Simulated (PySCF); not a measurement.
## Static response to an electric field

Compound: C5H12Si.
SMILES with atom numbers: `[CH3:1]/[CH:2]=[CH:3]\[CH2:4][SiH2:5][CH3:6]` (hydrogens: H7, H8, H9 on C1; H10 on C2; H11 on C3; H12, H13 on C4; H14, H15 on Si5; H16, H17, H18 on C6)

Cartesian coordinates in Å at the GFN2-xTB level; atoms count from 1:
```
atom  x, y, z in Å
C1    -1.870   -1.079   -0.563
C2    -1.835    0.100    0.354
C3    -0.980    1.113    0.322
C4     0.158    1.306   -0.620
Si5    1.812    0.740    0.160
C6     1.735   -1.120    0.528
H7    -2.835   -1.133   -1.068
H8    -1.087   -1.036   -1.314
H9    -1.748   -2.000    0.008
H10   -2.608    0.097    1.113
H11   -1.077    1.892    1.068
H12   -0.009    0.766   -1.551
H13    0.234    2.365   -0.873
H14    2.895    1.025   -0.792
H15    2.049    1.490    1.401
H16    2.632   -1.454    1.041
H17    1.643   -1.705   -0.384
H18    0.884   -1.359    1.159
```

Level: PBE0/def2-SVPD (PySCF), static field, nuclei fixed, core orbitals frozen in the response. The polarisability tensor in these axes (au):

```
x   101.08   9.67   0.01
y     9.67  90.98   0.48
z     0.01   0.48  75.17
```

Problem. Give the principal values, the mean and the anisotropy Δα = √{½[(α1 − α2)² + (α2 − α3)² + (α1 − α3)²]}.

Solution. Principal values 75.15, 85.14 and 106.94 au; mean 89.08 au = 13.20 Å³ = 14.69 × 10⁻⁴⁰ C²·m²/J; Δα = 28.16 au (32 % of the mean).

Problem. What is the dipole moment, and where does it point?

Solution. (-0.28, -0.50, -0.22) D, 0.61 D in size, pointing from the negative to the positive side. Measured along this direction, the outermost atoms are H15 at the negative end and H7 at the positive end.

Problem. Find the Langevin capture rate constant for H3O+ (19.018 u) meeting this molecule (100.071 u), k = 2.342 × 10⁻⁹ cm³/s × √(α in Å³ / reduced mass in u).

Solution. The reduced mass is 15.98 u, so k = 2.13 × 10⁻⁹ cm³/s. The formula leaves out the permanent dipole, which adds to the capture rate.

Problem. Orientational against electronic polarisability at 400 K (dilute gas, rigid molecules)?

Solution. In Gaussian units μ²/3kT = 2.28 Å³ against 13.20 Å³, a ratio of 0.17; the Debye molar polarisation (4π/3)N_A(α + μ²/3kT) is 39.0 cm³/mol, leaving out the vibrational part.

Problem. What molar refraction does this α imply?

Solution. Lorentz–Lorenz: R = (4π/3)N_A α = 2.5225 cm³/(mol·Å³) × 13.20 Å³ = 33.3 cm³/mol, in the limit of long wavelengths.

The structure is a single GFN2-xTB conformer in the gas phase; no vibrational or solvent corrections.

The run behind these numbers computed excited states as well. Hardware: an Arm Neoverse N1 with one thread, shared host with 64 logical CPUs at a one-minute load of 54. Cost: 62 s of wall time, 0.87 GiB resident at most.
